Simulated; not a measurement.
Reaction (formal hydrolysis of a Ge–O bond): `OC(F)[O][GeH3]` + H₂O → `[OH][GeH3]` + `OC(O)F`

Program: an electronic-structure code. Geometries: PBE0-D4/def2-TZVP. ΔE: electronic, gas phase. CBS: MP2 limit from def2 TZ/QZ plus the TZ coupled-cluster correction, frozen cores. This one scheme is used for every species. DFT in def2-TZVPP. B3LYP here is the variant with VWN-RPA as its local correlation; programs differ in this. For Ge outer-core shells are correlated without core-valence functions, which leaves a few kJ/mol of doubt a bond. Scalar relativity is left out up to krypton. Each species was taken in one conformer, which may not be the lowest.

`OC(F)[O][GeH3]`:

Cartesian coordinates in Å:
```
O 1.211 -0.781 -0.485
C 0.133 -1.161 0.293
F 0.505 -1.004 1.625
O -0.931 -0.405 0.002
Ge -0.709 1.368 -0.313
H 2.006 -1.198 -0.140
H -0.119 -2.222 0.182
H 0.267 1.958 0.709
H -0.228 1.557 -1.755
H -2.135 1.890 -0.119
```

H₂O:

```xyz
3

O    -0.328   -0.001   -0.210
H    -0.080   -0.610    0.489
H     0.408    0.611   -0.279
```

`[OH][GeH3]`:

```xyz
6

O     1.211    0.379    0.521
Ge   -0.276   -0.252   -0.233
H     1.056    1.172    1.038
H     0.187   -1.494   -0.999
H    -0.873    0.805   -1.182
H    -1.305   -0.611    0.856
```

`OC(O)F`:

Z-matrix (Å, degrees):
```
C
O 1 1.368
F 1 1.359 2 110.7
O 1 1.380 2 113.2 3 -117.0
H 1 1.095 2 106.9 3 117.6
H 2 0.966 1 107.6 3 63.9
H 4 0.962 1 107.9 2 -60.7
```

| level | ΔE (kcal/mol) | difference from CCSD(T)/CBS |
| --- | --- | --- |
| PBE-D4 | 3.1 | -1.0 |
| r2SCAN-D4 | 3.2 | -0.9 |
| PBE0-D4 | 3.0 | -1.1 |
| B3LYP-D4 | 3.6 | -0.5 |
| ωB97X-V | 3.3 | -0.8 |
| ωB97M-V | 3.5 | -0.6 |
| r2SCAN | 2.9 | -1.2 |
| PBE0 | 2.1 | -2.0 |
| B3LYP | 2.0 | -2.1 |
| MP2/def2-TZVPP | 3.8 | -0.3 |
| CCSD(T)/def2-TZVPP | 3.6 | -0.5 |
| HF/def2-QZVPP | 1.6 | -2.5 |
| MP2/def2-QZVPP | 4.2 | 0.1 |
| SCS-MP2/def2-QZVPP | 3.6 | -0.5 |
| HF/CBS(def2) | 1.6 | -2.5 |
| CCSD/CBS(def2) | 3.8 | -0.3 |
| CCSD(T)/CBS | 4.1 | 0 |

Largest T1 diagnostic among the species: 0.012.

The D4 term adds +1.7 kcal/mol with B3LYP and +0.9 kcal/mol with PBE0; it sums over pairs of atoms, weighted by their polarisabilities, and B3LYP, whose exchange is more repulsive, gets the larger term. In def2-TZVPP, CCSD(T) changes the Hartree–Fock value by +2.1 kcal/mol (the triples alone add +0.3 kcal/mol) and MP2 changes it by +2.3 kcal/mol.

CCSD(T)/CBS has its own doubt, a few kJ/mol and more with outer-core shells, so smaller differences from it don't rank the levels.

Wall-clock times of runs on species here (3 to 10 atoms): B97M-V/def2-TZVPP single point (3 runs), 0.55 to 7 s each; PBE0-D4/def2-TZVPP single point (4 runs), 0.2 to 3.1 s each; r2SCAN-D4/def2-TZVPP single point (4 runs), 0.45 to 4.7 s each; PBE0-D4/def2-TZVP relaxation (4 runs), 0.8 to 36 s each; CCSD(T)/def2-QZVPP single point (2 runs), 1.4 to 29 s each; CCSD(T)/def2-TZVPP single point (4 runs), 0.3 s to 4.3 min each. They ran on 2 to 4 threads of Arm Neoverse V1 or Intel Xeon 6975P-C (where recorded). Some hosts were shared, so the times are rough. The program was a development build.
